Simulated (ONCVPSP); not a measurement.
**rhodium (Rh): ONCV pseudisation with PBE, fully relativistic reference atom.**

ONCVPSP 4.0.1 input, shortened (lines: element, Z, core and valence counts, functional; n l f; lmax; l rc ep ncon nbas qcut; lloc lpopt rc5 dvloc0; l nproj debl; icmod fcfact rcfact), PBE, fully relativistic:

```
  Rh 45.00    6    4        4      upf
    1    0    2.00
    2    0    2.00
    2    1    6.00
    3    0    2.00
    3    1    6.00
    3    2   10.00
    4    0    2.00
    4    1    6.00
    4    2    8.00
    5    0    1.00
    2
    0    1.85    0.00    4    8    5.20
    1    1.05    0.00    4    8    6.50
    2    1.25    0.00    3    6    6.50
    4    5    1.00    2.00
    0    2    1.10
    1    3    1.30
    2    2    3.80
    2    0.40    0.75
```

Open shells are filled in proportion to 2j + 1.

In the p channel the program set the typed energies aside and used -1.807, 0.250, 1.550 Ha (j = l + 1/2; the other j can differ).

All-electron outer shells of the reference configuration (PBE, scalar-relativistic, ld1.x):

```
shell  level (eV)  outermost node (bohr)  outermost maximum (bohr)
   3d     -300.61                      –                      0.29
   4s      -82.49                   0.47                      0.88
   4p      -50.42                   0.47                      0.94
   4d       -5.94                   0.46                      1.14
   5s       -4.30                   1.19                      2.63
```

(1) Estimate the cutoffs (Ha) at which the residual kinetic energy of the hardest occupied pseudo-wave falls to 1 and 0.1 mHa per electron.

(2) Does the potential have ghost states?

(3) Which valence shell sets the plane-wave cutoff?

(4) Tests: 4s2 4p6 4d8 5s0; 4s2 4p6 4d7 5s0; 4s2 4p6 4d6 5s0; 4s2 4p6 4d7 5s1. Which has the largest error in its energy relative to the reference configuration, and how large is it?

## Answers

(1) 159 Ha and 189 Ha.

(2) Ghosts flagged at negative energy: p3/2 at -488.7 eV, p1/2 at -645.5 eV; GHOST(+) flagged for s at 103.3 eV. A true bound ghost makes a file unfit for plane-wave use.

(3) 4p: 159 Ha for 1 mHa per electron, against 45 Ha for 4d.

(4) 4s2 4p6 4d7 5s0, with -3.3 meV (all-electron minus pseudo) on +26.97 eV.

The ONCVPSP run behind this needed 13 s of wall time on one thread (processor not recorded).
